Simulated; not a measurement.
Nudged elastic band run: C₂H₂ClSi

input.yaml

```yaml
crystal:
  periodic: [false, false, false]
  atoms:
    - { symbol: C, position_ang: [0.721126, 0.649046, -1.50327] }
    - { symbol: C, position_ang: [0.341599, 0.169674, -0.447157] }
    - { symbol: Si, position_ang: [-0.061163, -0.635497, 1.128319] }
    - { symbol: Cl, position_ang: [-1.831097, -1.694871, 0.984123] }
    - { symbol: H, position_ang: [1.043672, 1.080583, -2.434784] }
    - { symbol: H, position_ang: [-0.172036, 0.367065, 2.22647] }
magnetization:
  spin_polarized: true
  initial_magnetization: 1
basis:
  gaussian: { orbitals: def2-SVP }
hamiltonian:
  xc: pbe0
neb:
  order_check: false
  images: 5
  f_tol: 0.03
  max_iterations: 60
  final_atoms:
    - { symbol: C, position_ang: [0.73105763, 0.64026062, -1.50102027] }
    - { symbol: C, position_ang: [0.19703247, 0.30597488, -0.45601977] }
    - { symbol: Si, position_ang: [-0.70891656, -0.04510989, 1.07596785] }
    - { symbol: Cl, position_ang: [-1.58891627, -1.91492693, 1.00133745] }
    - { symbol: H, position_ang: [1.21122987, 0.92284597, -2.4217788] }
    - { symbol: H, position_ang: [0.20061387, 0.02695534, 2.25521456] }
  initial_path:
    images:
      - { positions_ang: [[0.721126, 0.649046, -1.50327], [0.341599, 0.169674, -0.447157], [-0.061163, -0.635497, 1.128319], [-1.831097, -1.694871, 0.984123], [1.043672, 1.080583, -2.434784], [-0.172036, 0.367065, 2.22647]] }
      - { positions_ang: [[0.73204514, 0.6357429, -1.50006682], [0.31886907, 0.19258965, -0.45622051], [-0.19177767, -0.56080759, 1.12327018], [-1.80006829, -1.75338169, 0.97098768], [1.06646741, 1.06870383, -2.43541027], [-0.08343466, 0.35315291, 2.25114074]] }
      - { positions_ang: [[0.74296428, 0.62243979, -1.49686363], [0.29613913, 0.21550531, -0.46528402], [-0.32239234, -0.48611817, 1.11822136], [-1.76903957, -1.81189239, 0.95785235], [1.08926283, 1.05682465, -2.43603653], [0.00516667, 0.33924081, 2.27581147]] }
      - { positions_ang: [[0.75388342, 0.60913669, -1.49366045], [0.2734092, 0.23842096, -0.47434753], [-0.45300701, -0.41142876, 1.11317254], [-1.73801086, -1.87040308, 0.94471703], [1.11205824, 1.04494548, -2.4366628], [0.09376801, 0.32532872, 2.30048221]] }
      - { positions_ang: [[0.74627482, 0.61951133, -1.49611372], [0.24795029, 0.26093894, -0.46823828], [-0.53831019, -0.28932247, 1.10077098], [-1.68831266, -1.88524436, 0.9635905], [1.14511545, 1.00424564, -2.43170147], [0.12938329, 0.22587093, 2.28539299]] }
      - { positions_ang: [[0.73866623, 0.62988597, -1.498567], [0.22249138, 0.28345691, -0.46212903], [-0.62361338, -0.16721618, 1.08836942], [-1.63861447, -1.90008564, 0.98246397], [1.17817266, 0.96354581, -2.42674014], [0.16499858, 0.12641313, 2.27030377]] }
      - { positions_ang: [[0.73105763, 0.64026062, -1.50102027], [0.19703247, 0.30597488, -0.45601977], [-0.70891656, -0.04510989, 1.07596785], [-1.58891627, -1.91492693, 1.00133745], [1.21122987, 0.92284597, -2.4217788], [0.20061387, 0.02695534, 2.25521456]] }
```

Launched with:

```bash
$ dft run input.yaml --threads 1 --pin off --max-ram 2048MiB --backend cpu --events-out ev --progress --plain --runs-dir out
```

Output, in part (warnings, iteration lines, the closing report on the highest movable image, with atoms numbered from 0):

```
NEB end point (image 0): max|allowed force component| = 8.810e-3 eV/Å (the criterion of neb.relax_end_points is 1.000e-2)
NEB end point (image 6): max|allowed force component| = 9.642e-3 eV/Å (the criterion of neb.relax_end_points is 1.000e-2)
NEB iter   1: max|band force component| = 4.667e0 eV/Å  barrier→ = 0.8124 eV  barrier← = 0.8124 eV  Δτ_max = 0.1458 Å  (247 SCF iters)
NEB iter   2: max|band force component| = 9.515e-1 eV/Å  barrier→ = 0.4435 eV  barrier← = 0.4434 eV  Δτ_max = 0.0455 Å  (195 SCF iters)
NEB iter   3: max|band force component| = 2.421e-1 eV/Å  barrier→ = 0.4044 eV  barrier← = 0.4044 eV  CI = image 3  Δτ_max = 0.0243 Å  (200 SCF iters)
NEB iter   4: max|band force component| = 1.643e-1 eV/Å  barrier→ = 0.4031 eV  barrier← = 0.4031 eV  CI = image 3  Δτ_max = 0.0144 Å  (184 SCF iters)
NEB iter   5: max|band force component| = 8.269e-2 eV/Å  barrier→ = 0.4011 eV  barrier← = 0.4011 eV  CI = image 3  Δτ_max = 0.0117 Å  (194 SCF iters)
NEB iter   6: max|band force component| = 4.972e-2 eV/Å  barrier→ = 0.4003 eV  barrier← = 0.4003 eV  CI = image 3  Δτ_max = 0.0115 Å  (178 SCF iters)
NEB iter   7: max|band force component| = 4.084e-2 eV/Å  barrier→ = 0.4001 eV  barrier← = 0.4001 eV  CI = image 3  Δτ_max = 0.0055 Å  (155 SCF iters)
NEB iter   8: max|band force component| = 4.867e-3 eV/Å  barrier→ = 0.4001 eV  barrier← = 0.4001 eV  CI = image 3  Δτ_max = 0.0000 Å  (326 SCF iters)
Total energy: -22486.49991045 eV, -826.3636298118 hartree
Atom 0 at     0.741770     0.659628    -1.545125 Å, force    -0.004755     0.002314    -0.000569 eV/Å
Atom 1 at     0.279745     0.247845    -0.486880 Å, force     0.001557    -0.002388     0.003131 eV/Å
Atom 2 at    -0.375261    -0.334468     1.048993 Å, force     0.000293     0.000614    -0.002191 eV/Å
Atom 3 at    -1.737013    -1.865050     1.044517 Å, force    -0.000755    -0.000882    -0.000285 eV/Å
Atom 4 at     1.145064     1.022867    -2.473716 Å, force     0.002827    -0.000631    -0.000590 eV/Å
Atom 5 at    -0.012203     0.205179     2.365912 Å, force     0.000832     0.000973     0.000505 eV/Å
Dipole moment:     0.172725     0.189713    -0.048796 e Å
```

It converged. A vibrational analysis at the climbing image gives one clearly imaginary mode, 616i cm⁻¹: a first-order saddle point.

Final band (atoms are numbered from 1 in the order of the input):

```json
{"image": "0", "path coordinate (Å)": "0.00", "energy (eV)": "0.00", "height of Si3 over the plane of its neighbours (Å)": "0.56"}
{"image": "1", "path coordinate (Å)": "0.22", "energy (eV)": "0.03", "height of Si3 over the plane of its neighbours (Å)": "0.48"}
{"image": "2", "path coordinate (Å)": "0.44", "energy (eV)": "0.22", "height of Si3 over the plane of its neighbours (Å)": "0.25"}
{"image": "3", "path coordinate (Å)": "0.66", "energy (eV)": "0.40", "height of Si3 over the plane of its neighbours (Å)": "0.00"}
{"image": "4", "path coordinate (Å)": "0.88", "energy (eV)": "0.22", "height of Si3 over the plane of its neighbours (Å)": "-0.25"}
{"image": "5", "path coordinate (Å)": "1.10", "energy (eV)": "0.03", "height of Si3 over the plane of its neighbours (Å)": "-0.48"}
{"image": "6", "path coordinate (Å)": "1.33", "energy (eV)": "0.00", "height of Si3 over the plane of its neighbours (Å)": "-0.56"}
```

Run time: 2.5 min on 1 thread of Intel(R) Xeon(R) Processor @ 2.70GHz, with other jobs on the host, peak memory 0.2 GiB.
